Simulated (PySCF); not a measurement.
C₃H₄ClOSi (doublet state).
Cartesian coordinates in Å at the GFN2-xTB level; atoms count from 1:
```xyz
10
C3H4ClOSi angstrom
C      2.4203    0.6479    0.1476
C      1.1336    0.6292    0.2739
Cl     0.1920    2.0498    0.6515
C      0.2503   -0.5825    0.1215
O      0.6688   -1.6745   -0.1354
Si    -1.6495   -0.2599    0.3722
H      3.1486   -0.0979   -0.0746
H     -2.0773    0.6771   -0.6597
H     -2.2363   -1.5827    0.1660
H     -1.8416    0.1980    1.7431
```

The hyperfine couplings belong to this conformer and change with its torsions.

The species is `[H]/[C]=C(/Cl)C(=O)[SiH3]` [radical].

Level of theory: UKS B3LYP, pcH-1 on C Cl H O Si, non-relativistic, mean-field spin-orbit, GIAO (PySCF 2.14.0). One conformer (not necessarily the lowest) at the GFN2-xTB geometry, without solvent, vibrations or thermal averaging. The geometry wasn't refined by DFT: couplings that depend on bond lengths, twists or pyramidal angles can differ widely from those at the functional's own minimum. No stability test was run, so a lower SCF solution isn't excluded.

**Question.** Match the computed a_iso(13C) values +328.0, -42.0, +28.8 MHz with the sites C1; C2; C4.

**Answer.** 
```json
{"site": "C1", "a_iso (MHz)": "+328.0", "ρ(0) (bohr⁻³)": "+0.2918", "position": "largest spin population", "distance from C1 (Å)": "0.00", "spin population": "+1.02", "largest |T| (MHz)": "138.2"}
{"site": "C2", "a_iso (MHz)": "-42.0", "ρ(0) (bohr⁻³)": "-0.0373", "position": "1 bond from C1", "distance from C1 (Å)": "1.29", "spin population": "-0.14", "largest |T| (MHz)": "25.4"}
{"site": "C4", "a_iso (MHz)": "+28.8", "ρ(0) (bohr⁻³)": "+0.0256", "position": "2 bonds from C1", "distance from C1 (Å)": "2.49", "spin population": "+0.05", "largest |T| (MHz)": "13.7"}
```

**Question.** The isotropic 1H couplings, averaged over equivalent nuclei, are +26.6, +2.6 MHz. Assign them to H7; H8/H9/H10.

**Answer.** 
```tsv
site	a_iso (MHz)	ρ(0) (bohr⁻³)	position	distance from C1 (Å)	bound to	spin population there	largest |T| (MHz)
H7	+26.6	+0.0059	1 bond from C1	1.07	C1	+1.02	40.5
H8/H9/H10	+2.6	+0.0006	4 bonds from C1	4.77	Si6	+0.03	1.5
```

ρ(0) is the spin density at the nucleus and T the dipolar tensor; a_iso includes a spin–orbit part; entries for several nuclei are means. Largest spin populations (Mulliken): C1 (+1.02) and C2 (-0.14). C1 is the only atom above +0.15. The positive populations add up to 1.16 and the negative ones to -0.16, together 2S = 1.

Class means assume fast exchange of nuclei equivalent by connectivity; if that motion is slow, each nucleus keeps its own coupling. The three 1H nuclei of mean +2.6 MHz run from -0.6 to 9.0 MHz in the frozen geometry.

On one thread, Arm Neoverse N1 (aarch64) (shared host), this took 69 s (with the writing of density and orbital grids) and 0.71 GiB of memory at its peak.
